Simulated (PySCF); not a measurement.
Ga(Cl)3(SH2) (Cl3GaH2S), SMILES S.[Cl][Ga]([Cl])[Cl] (of its parts, which are bonded in the computed structure), neutral, multiplicity 1. Atoms are numbered in the order given.

```xyz
7

Ga     0.2366     0.1643    -0.0135
Cl     1.4741    -0.9226    -1.3827
Cl     0.6320    -0.1017     2.0837
Cl    -0.5833     2.0492    -0.6175
S     -1.8396    -1.2270    -0.1554
H     -1.3475    -2.2416     0.5854
H     -2.4408    -0.6427     0.9016
```
Charge 0, spin multiplicity 1.

The structure is a stationary point at ωB97X-D3(BJ)/def2-SVP. A frequency run showed that this geometry is not a minimum. The structure was generated by enumeration; whether it is a known compound was not checked.

Two levels are set side by side: PBE/pcSseg-1 (PySCF) and PBE0/pcSseg-1 (PySCF). GIAO shifts against H2S (³³S), HCl (³⁵Cl), TMS (¹H) at the same level; non-relativistic, no solvent, atoms listed together averaged. Without spin–orbit terms, shifts of atoms bonded to Cl or Br come out too high at both levels. Differences are taken from unrounded values.

| quantity | PBE |
|---|---|
| δ(³³S) of S5 (ppm) | 111.1 |
| δ(¹H) of H6, H7 (ppm) | 3.16 |

Task: These are the PBE values. What does PBE0 give? (The exact figures need the calculation; the answer reports its results.)

Result: 
| quantity | PBE0 | PBE minus PBE0 |
|---|---|---|
| δ(³³S) of S5 (ppm) | 97.6 | 13.5 |
| δ(¹H) of H6, H7 (ppm) | 3.28 | -0.12 |

Rough cost on one machine, each run with all the roots and properties that it gave: PBE0 against PBE within a factor of 2.
